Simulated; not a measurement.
Initial-state core-level shifts of neutral darmstadtium when its valence configuration changes from [Rn] 5f14 6d9 7s1. Method: Dirac Kohn-Sham, LDA (Slater exchange, Perdew-Wang correlation), spin-unpolarised, spherical densities, finite nucleus; open shells fill j = l - 1/2 first; Fermi nuclear charge, rms radius 6.05 fm (estimated from 0.836 A^(1/3) + 0.57 fm); computed with a radial shooting solver on a logarithmic mesh with Libxc functionals. Shifts are changes of the shell-averaged eigenvalues in eV (positive: less bound); the change of the density at the nucleus, which sets a Mossbauer isomer shift, is in e/bohr^3, on a base of 2.903e+07.

| valence | 2p | 4f | 6s | 6p | density at nucleus |
|---|---|---|---|---|---|
| 5f14 6d8 7s1 7p1 | -2.602 | -2.609 | -2.594 | -2.469 | +259 |
| 5f14 6d10 | +1.186 | +1.184 | +1.192 | +1.092 | -1221 |
| 5f13 6d10 7s1 | -8.067 | -8.691 | -4.122 | -2.728 | +790 |
| 5f14 6d8 7s2 | -1.349 | -1.343 | -1.339 | -1.226 | +1326 |
| 5f14 6d7 7s1 7p2 | -5.290 | -5.299 | -5.247 | -4.966 | +574 |
| 5f13 6d9 7s2 | -9.562 | -10.176 | -5.588 | -4.073 | +2181 |
| 5f13.5 6d9 7s1 7p0.5 | -5.344 | -5.658 | -3.398 | -2.641 | +519 |
| 5f14 6d7 7s2 7p1 | -4.122 | -4.116 | -4.081 | -3.822 | +1706 |
| 5f14 6d9.5 7s0.5 | +0.614 | +0.612 | +0.615 | +0.563 | -623 |

Cost: 10 timed runs behind this took 0.22 to 0.24 s of wall time each (median 0.23 s), on one thread (processor not recorded).
